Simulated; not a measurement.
Gas-phase electronic energies from the program, PBE0-D4/def2-TZVP geometries. CCSD(T)/CBS adds triple-zeta CCSD(T) − MP2 to the extrapolated MP2 energy (def2 sets, frozen cores). This one scheme is used for every species. One conformer a species, not always the lowest.

Consider the ligand exchange at the Si–C bond: `C=C[SiH](O)O` + `CN[SiH2]F` → `CN([SiH2]F)[SiH](O)O` + `C=C`.

| level | ΔE (kcal/mol) |
| --- | --- |
| CCSD/def2-TZVPP | -15.7 |
| CCSD(T)/def2-TZVPP | -15.9 |

**Question.** What does CCSD(T)/CBS give? (Estimate.)

**Answer.** The program gave: -15.7 kcal/mol. The listed levels differ from it by 0.0, -0.2 kcal/mol.

Largest T1 diagnostic among the species: 0.012.

From PBE to PBE0 (25 % exact exchange), in def2-TZVPP and without D4, ΔE moves by −0.9 kcal/mol. In def2-TZVPP, CCSD(T) changes the Hartree–Fock value by −1.3 kcal/mol (the triples alone add −0.2 kcal/mol) and MP2 changes it by −1.3 kcal/mol. The D4 term adds −2.3 kcal/mol with B3LYP and −1.3 kcal/mol with PBE0; it sums over pairs of atoms, weighted by their polarisabilities, and B3LYP, whose exchange is more repulsive, gets the larger term.

B3LYP here is the variant with VWN-RPA as its local correlation; programs differ in this.

CCSD(T)/CBS has its own doubt, a few kJ/mol and more with outer-core shells, so smaller differences from it don't rank the levels.

Wall times of runs on species here (6 to 15 atoms): PBE0-D4/def2-TZVPP single point (4 runs), 0.5 to 15 s each on 2 to 4 threads, plus one NVIDIA H100 GPU for one of the runs; PBE0-D4/def2-TZVP vibrational analysis (3 runs), 12 s to 3.2 min each on 2 to 4 threads. They ran on AMD EPYC 7R13 or Arm Neoverse V2. The hosts and some GPUs were shared, so the times are rough. The program was a development build.
